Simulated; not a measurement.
Reading a saddle point

A first-order saddle point of CH6ClFSi, singlet, PBE0-D4/def2-TZVP, with one imaginary mode of 882i cm⁻¹:

```
10
angstrom
Si -0.8718 0.4898 -0.0909
F -1.1936 -1.3328 -0.5335
H -1.2519 0.8394 -1.4669
H -1.8004 0.3284 1.0369
Cl -0.0636 2.3713 0.4702
H -0.0169 -1.0667 -0.2214
C 1.0168 -0.3804 0.1451
H 1.1929 -0.1004 1.1809
H 1.5707 0.2527 -0.5440
H 1.4180 -1.4013 0.0237
```

Program: an electronic-structure code. Basis: def2-TZVPP and def2-QZVPP. Cores are frozen in the correlated methods. Extrapolation: Hartree–Fock as exp(−7.88 √X), correlation as X^−2.97.

Question: Which contacts change along the imaginary mode, and what lies on either side? (Judge from chemistry; the calculation decides.)

Answer: By the calculation: The step is SiH₂ClF ([F][SiH2][Cl]) + CH₄ → CH₅ClSi ([CH3][SiH2][Cl]) + HF, with the molecules in contact on both sides. Shortening one way: Si1–C7, F2–H6; lengthening the same way: Si1–F2, H6–C7.
```
  pair  one side (Å)  saddle (Å)  other side (Å)
Si1–C7          4.48        2.09            1.85
 F2–H6          2.75        1.25            0.93
Si1–F2          1.59        1.90            3.38
 H6–C7          1.09        1.29            3.23
```

Question: Which side is lower, and how far does the saddle lie above each? (Judge from chemistry; the value comes from the calculation.)

Answer: Computed: The side with Si1–F2, H6–C7 short is lower by 31.80 kcal/mol; the saddle lies 69.26 kcal/mol above it and 37.46 kcal/mol above the other (CCSD(T) at an estimated basis limit (MP2 extrapolated from triple and quadruple zeta, plus CCSD(T) − MP2 in triple zeta); electronic energies).

The T1 diagnostic stays at or below 0.011.

Labels in which every atom is bracketed show which atoms are joined, not bond orders.

For scale, one of the runs: CCSD(T)/def2-TZVPP, 230 basis functions, launched by `dft run in.yaml --threads 3 --pin off --events-out ev --progress --plain --max-ram 6092MiB`. Hardware: 3 CPU threads of an Intel Xeon, shared host. Wall time 52 s; peak host memory 4.1 GiB.
